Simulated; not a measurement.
Consider the redistribution: `C[SiH2][SiH](C)F` + `B[SiH2]C=O` → `B[SiH2][SiH](C)F` + `C[SiH2]C=O`.

Gas-phase electronic energies from the program, PBE0-D4/def2-TZVP geometries. CCSD(T)/CBS is the MP2 limit (def2-TZVPP, def2-QZVPP) plus CCSD(T) − MP2 in def2-TZVPP, frozen cores. DFT in def2-TZVPP. B3LYP here is the variant with VWN-RPA as its local correlation; programs differ in this. One conformer a species, not always the lowest.

`C[SiH2][SiH](C)F`:

```xyz
14

C     1.655    1.270    1.487
Si    0.376    1.124    0.123
Si   -0.325   -1.092   -0.193
C    -1.680   -1.266   -1.457
F    -0.865   -1.658    1.219
H     1.249    0.906    2.433
H     2.543    0.681    1.250
H     1.961    2.310    1.624
H     0.938    1.610   -1.172
H    -0.812    1.972    0.431
H     0.831   -1.956   -0.573
H    -1.997   -2.308   -1.546
H    -2.550   -0.661   -1.190
H    -1.323   -0.933   -2.435
```

`B[SiH2]C=O`:

Cartesian coordinates in Å:
```
B 1.140 1.178 -0.337
Si -0.206 0.115 0.703
C -0.954 -1.231 -0.466
O -2.104 -1.245 -0.816
H 1.924 0.603 -1.033
H 1.204 2.369 -0.290
H -1.314 0.870 1.338
H 0.564 -0.637 1.740
H -0.255 -2.021 -0.838
```

`B[SiH2][SiH](C)F`:

Z-matrix (Å, degrees):
```
Si
Si 1 2.361
B 1 1.989 2 104.5
H 1 1.490 2 108.0 3 -123.2
H 1 1.492 2 105.2 3 120.8
F 2 1.611 1 108.6 3 50.0
C 2 1.860 1 112.6 3 170.2
H 2 1.489 1 109.9 3 -66.3
H 3 1.196 1 120.5 2 83.1
H 3 1.195 1 121.2 2 -91.7
H 7 1.093 2 110.0 1 61.8
H 7 1.092 2 111.1 1 -58.1
H 7 1.093 2 110.5 1 -178.7
```

`C[SiH2]C=O`:

```xyz
10

C    -1.104   -0.862    0.353
Si    0.230   -0.095   -0.693
C     1.173    1.231    0.336
O     0.885    1.478    1.481
H    -1.805   -0.098    0.693
H    -0.668   -1.334    1.236
H    -1.658   -1.618   -0.207
H    -0.308    0.595   -1.899
H     1.243   -1.086   -1.155
H     2.013    1.790   -0.145
```

```csv
level,ΔE (kcal/mol)
LDA (SPW92),-3.5
r2SCAN-D4,-3.6
B97M-V,-3.9
PBE0-D4,-3.6
B3LYP-D4,-3.4
SCS-MP2/def2-TZVPP,-3.6
CCSD(T)/def2-TZVPP,-3.8
MP2/CBS(def2),-3.9
```

(1) What does CCSD(T)/CBS give? (An estimate is asked.)

Largest T1 diagnostic among the species: 0.016.

## Answers

(1) The program gave: -3.7 kcal/mol. The listed levels differ from it by 0.2, 0.1, -0.2, 0.1, 0.3, 0.1, -0.1, -0.2 kcal/mol.

Leaving LDA and LC-ωPBE aside and taking each functional with its dispersion term where it has one, the values, not all of them listed here, spread over 1.0 kcal/mol, from ωB97M-V to BLYP-D4. In def2-TZVPP, CCSD(T) changes the Hartree–Fock value by −1.0 kcal/mol (the triples alone add −0.2 kcal/mol) and MP2 changes it by −1.2 kcal/mol.

CCSD(T)/CBS has its own doubt, a few kJ/mol and more with outer-core shells, so smaller differences from it don't rank the levels.

Wall-clock times of runs on species here (9 to 14 atoms): BLYP-D4/def2-TZVPP single point (4 runs), 1.2 to 2.5 s each; PBE0-D4/def2-TZVPP single point (4 runs), 1.9 to 3.4 s each; r2SCAN-D4/def2-TZVPP single point (4 runs), 2.5 to 6 s each; wB97M-V/def2-TZVPP single point (4 runs), 6.5 to 14 s each; PBE0-D4/def2-TZVP relaxation (4 runs), 13 s to 1.9 min each; CCSD(T)/def2-TZVPP single point (4 runs), 74 s to 4.3 min each. They ran on 2 to 4 threads of various AMD EPYC and Arm Neoverse processors. The hosts were shared, and the program was a development build.
